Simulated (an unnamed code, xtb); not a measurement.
Relative energy of two structures of CH5AlBeSn

Structure I: a singlet given by its coordinates. Structure II: a singlet given by its coordinates. Both are isolated molecules in the gas phase, relaxed with r2SCAN-D4/def2-SVP.

I (Å):

```yaml
atoms:
  - { symbol: C, position_ang: [0.7965, -0.3719, -1.0866] }
  - { symbol: Al, position_ang: [-0.8276, 0.3232, -0.2128] }
  - { symbol: Be, position_ang: [0.6531, -1.3613, 0.3625] }
  - { symbol: Sn, position_ang: [1.6603, 1.5337, -0.8634] }
  - { symbol: H, position_ang: [1.1939, -0.9406, -1.9390] }
  - { symbol: H, position_ang: [-0.5324, -0.6561, 1.1301] }
  - { symbol: H, position_ang: [-2.3337, 0.6476, -0.5607] }
  - { symbol: H, position_ang: [0.0538, 1.7665, 0.3034] }
  - { symbol: H, position_ang: [1.1468, -2.4755, 0.9421] }
```

Close contacts (Å): C1–Al2 1.97, C1–Be3 1.76, C1–Sn4 2.10, Al2–Be3 2.32, Al2–Sn4 2.84, C1–H5 1.10, Al2–H6 1.69, Al2–H7 1.58, Al2–H8 1.77, Be3–H6 1.58, Be3–H9 1.35, Sn4–H8 2.00.

II (Å):

```xyz
9

C    -0.8700   -1.8942   -0.1626
Al   -2.2212   -1.2289   -1.4734
Be    0.2276   -1.6421   -1.3785
Sn   -0.4081   -0.7614   -3.6395
H    -3.7907   -1.0324   -1.3321
H    -1.8467   -1.9710   -3.0469
H    -1.5128    0.1766   -2.3043
H    -0.8469   -1.2527    0.7388
H    -1.1064   -2.9286    0.1521
```

Close contacts (Å): C1–Al2 2.00, C1–Be3 1.66, Al2–Sn4 2.86, Be3–Sn4 2.51, C1–H8 1.11, C1–H9 1.11, Al2–H5 1.59, Al2–H6 1.78, Al2–H7 1.78, Sn4–H6 1.97, Sn4–H7 1.97.

Question: Estimate E(II) − E(I) at the level CCSD(T)/def2-SVP + ΔMP2/def2-TZVPP.

Answer: Calculated at CCSD(T)/def2-SVP + ΔMP2/def2-TZVPP: E(II) − E(I) = +0.175 eV, so structure I lies lower.

How the difference moves with the method:

```
                             level            geometry  E(II) − E(I) (eV)  departure from the last row (eV)  job, with rough time for the two
                r2SCAN-D4/def2-SVP  r2SCAN-D4/def2-SVP              +0.043                            −0.132             optimisation, 2.3 min
                       HF/def2-SVP  r2SCAN-D4/def2-SVP              −0.023                            −0.198           part of the CCSD(T) run
                      MP2/def2-SVP  r2SCAN-D4/def2-SVP              +0.256                            +0.081           part of the CCSD(T) run
                  CCSD(T)/def2-SVP  r2SCAN-D4/def2-SVP              +0.180                            +0.005                      single point
CCSD(T)/def2-SVP + ΔMP2/def2-TZVPP  r2SCAN-D4/def2-SVP              +0.175                                                  single point, 89 s
```

HF/def2-SVP puts the two in the other order. The largest departure from CCSD(T)/def2-SVP + ΔMP2/def2-TZVPP is that of HF/def2-SVP, 0.198 eV. Levels run at GFN2-xTB geometries aren't shown. The last row adds to CCSD(T) the change of the MP2 difference between the two basis sets, here −0.005 eV.

With harmonic frequencies from r2SCAN-D4/def2-SVP (ideal gas, rigid rotor, one conformer each, 298.15 K, 1 atm): on the last row, ΔE + ΔZPE = +0.227, ΔH = +0.232, ΔG = +0.217 eV.

The correlated steps freeze 10 core orbitals; the filled d shell of Sn is correlated; the last core shell of Be is correlated, in a basis made for valence electrons. Atoms past krypton carry core potentials in the def2 sets and no spin–orbit term is included. Mirror images aren't counted in ΔG. Codes used: unnamed code; the last row on 1 thread of Intel(R) Xeon(R) Processor @ 2.50GHz (Skylake/Cascade Lake) on a shared host.

Run times: 14 timed runs behind this (inputs of 9 atoms), on one thread of Intel Xeon at 2.5 GHz (Skylake/Cascade Lake). The machines were shared with other jobs. The unnamed code was a development build.
